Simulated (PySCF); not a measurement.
**Predicted spectroscopic data**

PySCF 2.14 calculation with shielding tensors at PBE0/pcSseg-1 (GIAO) and GFN2-xTB structure; one computed conformer, one averaged value for each set of equivalent atoms, in vacuum, non-relativistic.

Shifts are taken against calculated references (same method and geometry level): ¹H (σref 31.72) and ¹³C (σref 186.93) vs TMS. Splittings of carbon signals by F and P are missing where no couplings were computed. Where no couplings were computed, multiplicities follow the n + 1 count of equivalent neighbours, and m marks all less simple cases (inequivalent or close neighbours, rings, F or P nearby). Shifts are as computed. Against solution values, carbons near 30 ppm lie about +3 ppm off and those near 130 ppm about +5 ppm; carbons on Cl a further +6 ppm. Of 1211 compounds with measured shifts, 218 miss one by over three times the rms of a fit or turn the order of signals round; such compounds aren't used in these exercises. Carbons bonded to Cl come out too deshielded. OH and NH positions are gas-phase values without hydrogen bonding to other molecules.

**1.** SMILES F[SiH2]C1=COCOC1=O, C$_{4}$H$_{5}$FO$_{3}$Si. ¹H NMR (500 MHz, computed): δ 7.36 (m, 1H), 5.93 (s, 2H), 5.46 (m, 2H). ¹³C{¹H} NMR (computed): δ 172.5, 166.1, 107.8, 93.4.

**2.** `CC(C)(C)/C=C/C(=O)Cl`, C$_{7}$H$_{11}$ClO. ¹H NMR (500 MHz, computed): δ 7.48 (d, 1H), 5.99 (d, 1H), 1.13 (s, 9H). ¹³C{¹H} NMR (computed): δ 175.9, 175.3, 128.2, 37.6, 29.4.

**3.** `C=NC1=C(CCO)[SiH2][SiH2]1`, C$_{5}$H$_{11}$NOSi$_{2}$. ¹H NMR (500 MHz, computed): δ 7.29 (d, 1H), 7.05 (d, 1H), 4.81 (m, 2H), 4.79 (m, 2H), 4.01 (t, 2H), 2.11 (t, 2H), 0.08 (br s, 1H). ¹³C{¹H} NMR (computed): δ 167.8, 144.5, 124.5, 66.7, 36.7.

Cost: 3 timed runs behind this (PBE0/pcSseg-1 NMR shielding; inputs of 14 to 20 atoms) took 53 s to 2 min of wall time each, on one thread of Arm Neoverse N1 (where recorded). Some hosts were shared, so the times are rough.
